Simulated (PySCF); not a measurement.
Does the structure fit the spectrum?

A compound C4H9NOSi gives the data below (simulated from a calculation) and was assigned the structure `C=C[SiH2]NC(C)=O`.

13C{1H} NMR (computed): δ 172.6 (C), 170.4 (CH2), 100.4 (CH2), 55.6 (CH3).

1H NMR (400 MHz, computed): δ 8.72 (m, 1H), 8.64 (m, 1H), 5.20 (s, 2H), 4.95 (m, 1H), 4.88 (m, 1H), 3.66 (s, 3H).

[PySCF: geometry from GFN2-xTB; GIAO PBE0/pcSseg-1 shieldings; a single conformation; in vacuum; rapidly exchanging positions averaged; relativity neglected]

Chemical shifts δ = σref − σ; TMS for 1H, 13C, all at this level.

Task: Compare with the shifts computed for the proposed structure, pairing carbons in order of shift.

Result: Structure with atom numbers: `[CH2:1]=[CH:2][SiH2:3][NH:4][C:5]([CH3:6])=[O:7]` (H(Xn): hydrogen on atom n).

```
atom  computed for proposal  given list  difference
  C5                  177.9       172.6        +5.3
  C2                  141.8       170.4       -28.6
  C1                  139.1       100.4       +38.7
  C6                   24.3        55.6       -31.3
```

The rms difference is 28.8 ppm and the largest +38.7 ppm at C1 (terminal =CH2 carbon). The carbon types in order of shift don't match either: C, CH, CH2, CH3 for the proposal against C, CH2, CH2, CH3 in the data. The proposal doesn't fit.

Task: Which isomer fits?

Result: SMILES C=N[SiH2]C(=C)OC.

1. Carbon types of the structure: 1 × C, 2 × CH2, 1 × CH3, leaving 2 H on heteroatoms.
2. δC 172.6: alkene carbon bearing oxygen; an sp2 carbon further deshielded by the attached heteroatom.
3. δC 170.4: C=N carbon.
4. δC 100.4: β carbon of an enol-ether or enamine type C=C; the O or N lone pair pushes π density onto this β carbon and shields it.
5. δH 8.72, 8.64: hydrogen on a C=N carbon.

Other isomers checked: C=NC(=C)O[SiH2]C (rms 31.1 ppm).

The shifts were computed for this structure.

Shifts are as computed. Against solution values, carbons near 30 ppm lie about +3 ppm off and those near 130 ppm about +5 ppm. Of 1309 compounds with measured shifts, 239 miss one by over three times the rms of a fit or turn the order of signals round; such compounds aren't used in these exercises. Multiplicities follow the n + 1 count of equivalent neighbours, as no J values were calculated; m marks all less simple cases, F and P coupling included.

Cost: 3 timed runs behind this (PBE0/pcSseg-1 NMR shielding; inputs of 16 atoms) took 23 to 68 s of wall time each, on one thread of various Arm Neoverse and Intel Xeon processors. The hosts were shared with other jobs.
